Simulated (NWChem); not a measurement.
```json
[
 {"": "A", "SMILES": "O(C)BP", "formula": "CH6BOP", "geometry optimised at": "PBE-D3(BJ)/def2-SVP"},
 {"": "B", "SMILES": "[CdH][SiH3]", "formula": "CdSiH4", "geometry optimised at": "PBE0/def2-SVP"},
 {"": "C", "SMILES": "[NH2][In]([OH])[F]", "formula": "InNH3OF", "geometry optimised at": "PBE0/def2-SVP"},
 {"": "D", "SMILES": "[OH][Cd][SeH]", "formula": "CdH2SeO", "geometry optimised at": "PBE0/def2-SVP"}
]
```

Task: Rank by dipole moment, lowest first, as NWChem gives it at LRC-wPBEh/def2-SVP; def2 core potentials past Kr. Flexible species stand in one conformer each, which need not be the lowest.

Result: B (0.39 D), D (1.52 D), A (1.83 D), C (2.13 D)
